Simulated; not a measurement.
The gradient vanishes at this geometry of [GaBr3]+ (point group C2v).

```xyz
4

Ga     0.3129    -0.0518    -0.0951
Br     2.3822    -0.3918    -0.7273
Br    -1.1216    -0.6543     1.6248
Br    -1.5735     1.0979    -0.8024
```
Charge +1, spin multiplicity 2.

Task: Minimum or saddle, according to PBE0/def2-TZVP, unrestricted?

Result: Minimum. Modes (cm⁻¹): 66, 88, 105, 226, 230, 417. No other multiplicity that converged ends lower. At this point <S²> = 0.76.
